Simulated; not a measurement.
Results of a calculation; reference values are marked as such.
S IV, 13 electrons, occupied as [Ne] 3s2 3p1. Code: a radial shooting solver on a logarithmic mesh with Libxc functionals. Model: scalar-relativistic Kohn-Sham, exchange-only LDA, spin-unpolarised, spherical densities, finite nucleus; Fermi nuclear charge, rms radius 3.2611 fm.

Unscreened Slater integrals over Kohn-Sham orbitals (cm^-1). Empty in this configuration: 3d.

integral,value
"F0(3p,3p)",118430
"F2(3p,3p)",60423
"F0(3p,3s)",123540
"G1(3p,3s)",82589
"F0(3p,2p)",160320
"F2(3p,2p)",29552
"G0(3p,2p)",12283
"G2(3p,2p)",12288
"F0(3p,2s)",158210
"G1(3p,2s)",9453.7
"F0(3p,3d)",106930
"F2(3p,3d)",52743
"G1(3p,3d)",66268
"G3(3p,3d)",40370
"F0(3s,3s)",129460
"F0(3s,2p)",171460
"G1(3s,2p)",13853
"F0(3s,2s)",169790
"G0(3s,2s)",11054
"F0(3s,3d)",110850
"G2(3s,3d)",50311
"F0(2p,2p)",455900
"F2(2p,2p)",210710
"F0(2p,2s)",430900
"G1(2p,2s)",254930
"F0(2p,3d)",131940
"F2(2p,3d)",19344
"G1(2p,3d)",11683
"G3(2p,3d)",6560.2
"F0(2s,2s)",414410
"F0(2s,3d)",131810
"G2(2s,3d)",9512.5
"F0(3d,3d)",98372
"F2(3d,3d)",48656
"F4(3d,3d)",30990

Derived for the open shells (J is the average intra-shell exchange parameter used in DFT+U). 3p: J = F2/5 = 12080 cm^-1.

Run time: the run behind this needed 0.09 s of wall time on one thread of Intel Xeon Platinum 8259CL. The host was shared, so the time is rough.
